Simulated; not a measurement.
# Energy profile

The step: CH₃BCl₂O ([CH3][O][B]([Cl])[Cl]) → CH₂BClO ([Cl][B]1[CH2][O]1) + HCl; bonds formed: B1–C4, Cl2–H5; bonds broken: B1–Cl2, C4–H5 (atoms numbered as in the saddle structure below).

B1  (-0.103, -0.591, 0.491)
Cl2  (1.413, -1.357, -0.949)
O3  (-1.299, -0.351, -0.080)
C4  (-0.414, 0.801, -0.207)
H5  (0.968, -0.031, -0.524)
Cl6  (0.355, -1.191, 2.057)
H7  (-0.661, 1.626, 0.458)
H8  (-0.259, 1.093, -1.245)
(Å)

Electronic energies by CCSD(T) at an estimated basis limit (MP2 extrapolated from triple and quadruple zeta, plus CCSD(T) − MP2 in triple zeta), on PBE0-D4/def2-TZVP structures; CH3BCl2O, singlet; no counterpoise correction. Computed with an electronic-structure code (basis: def2-TZVPP and def2-QZVPP); correlated methods freeze the cores. Extrapolation: Hartree–Fock as exp(−7.88 √X), correlation as X^−2.97.

Give the profile in eV, counted from the start structure. (Judge from chemistry; the value comes from the calculation.)

The calculation gives:
```
                                                                                                      point     eV
                                                                                            start structure  0.000
                                                                                                     saddle  3.556
                                                                                              end structure  2.567
separated: CH2BClO (linked as [Cl][B]1[CH2][O]1; B1, O3, C4, Cl6, H7, H8; singlet) + HCl (Cl2, H5; singlet)  2.652
```

T1 diagnostic: at most 0.015.

For scale, one of the runs: CCSD(T)/def2-TZVPP, 219 basis functions, launched by `dft run in.yaml --threads 4 --pin off --events-out ev --progress --plain --max-ram 9574MiB`. Hardware: 4 CPU threads of an Arm Neoverse V2, shared host. Wall time 80 s; peak host memory 3.3 GiB.
